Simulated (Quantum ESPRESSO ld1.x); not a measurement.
Values are calculated unless marked as measured or tabulated.
Problem. The aim is the einsteinium ion Es3+ in [Rn] 5f10. What will ld1.x (Quantum ESPRESSO 7.5) do with this input?

```
 &input
    zed=99.0,
    iswitch=0,
    rel=2,
    dft='BLYP',
    config='[Rn] 5f10',
    lsmall=.true.,
    prefix='ld1',
    max_out_wfc=37,
    file_charge='ld1.rho',
 /
```

Solution. Refused. The program stops in ld1_readin with "wrong iswitch": iswitch takes 1 to 4.

Output (excerpt):

```
     Program LD1 v.7.5 starts

 %%%%%%%%%%%%%%%%%%%%%%%%%%%%%%%%%%%%%%%%%%%%%%%%%%%%%%%%%%%%%%%%%%%%%%%%%%%%%%
     Error in routine ld1_readin (1):
     wrong iswitch
 %%%%%%%%%%%%%%%%%%%%%%%%%%%%%%%%%%%%%%%%%%%%%%%%%%%%%%%%%%%%%%%%%%%%%%%%%%%%%%

     stopping ...
```

Run on one thread of a shared host, so times are rough (Intel(R) Xeon(R) Processor @ 2.60GHz): 0.24 s of CPU time, 0.71 s wall, peak memory 26 MiB.
